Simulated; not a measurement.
Species: the tantalum ion Ta3+. Configuration: [Xe] 4f14 5d1.5 6p0.5 (fractional occupations, a model configuration). Calculated with a radial shooting solver on a logarithmic mesh with Libxc functionals: Dirac Kohn-Sham, PBE, spin-unpolarised, spherical densities, point nucleus; open shells fill j = l - 1/2 first.

Normalised radial functions P(r) = r R(r) (large component), r in bohr:

r	5s1/2	5p1/2	4f7/2
0.001469	0.0822	0.0088	0.0000
0.002318	0.1124	0.0148	0.0000
0.003657	0.1467	0.0259	0.0000
0.005769	0.1767	0.0462	0.0000
0.00903	0.1832	0.0814	0.0000
0.01425	0.1337	0.1390	0.0003
0.02248	-0.0040	0.2134	0.0013
0.03547	-0.2020	0.2602	0.0066
0.05596	-0.2835	0.1725	0.0293
0.08828	-0.0064	-0.1252	0.1106
0.1393	0.3999	-0.3703	0.3354
0.2198	0.0869	-0.0178	0.7589
0.3467	-0.5993	0.5405	1.1857
0.5471	0.0203	0.0377	1.2089
0.8631	1.0668	-0.9284	0.8095
1.351	0.8535	-0.9139	0.3654
2.131	0.2117	-0.3151	0.0974
3.363	0.0133	-0.0336	0.0120
5.306	0.0001	-0.0006	0.0004
8.371	0.0000	0.0000	0.0000

5s1/2: eigenvalue -102.84 eV, 4 radial nodes at r = 0.0223, 0.0888, 0.231, 0.543 bohr, <r> = 1.10 bohr, 90 % of the charge inside 1.57 bohr. 5p1/2: eigenvalue -75.449 eV, 3 radial nodes at r = 0.0750, 0.222, 0.556 bohr, <r> = 1.21 bohr, 90 % of the charge inside 1.76 bohr. 4f7/2: eigenvalue -53.924 eV, 0 radial nodes, <r> = 0.642 bohr, 90 % of the charge inside 1.07 bohr.

Cost: the run behind this took 0.22 s of wall time on one thread (processor not recorded).
